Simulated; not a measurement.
Am1.5+, configuration [Hg] 5f(up 3.5, down 3.5) 7s(up 0.5, down 0.5) 6p(up 3, down 2.5) (fractional occupations, a model configuration). Calculated with a radial shooting solver on a logarithmic mesh with Libxc functionals: scalar-relativistic Kohn-Sham, LDA (Slater exchange, Perdew-Wang correlation), spin-polarised, spherical densities, finite nucleus; Fermi nuclear charge, rms radius 5.9048 fm.

X-ray form factor f0, the Fourier transform of the density (f0(0) = 93.5):

sin(theta)/lambda (1/angstrom),f0 (electrons)
0.05,92.299
0.1,89.139
0.15,84.896
0.2,80.269
0.25,75.653
0.3,71.263
0.4,63.521
0.5,57.149
0.6,51.821
0.8,43.316
1,36.863
1.25,30.636
1.5,25.638
2,18.524

Time and hardware: the run behind this took 0.29 s of wall time on one thread (processor not recorded).
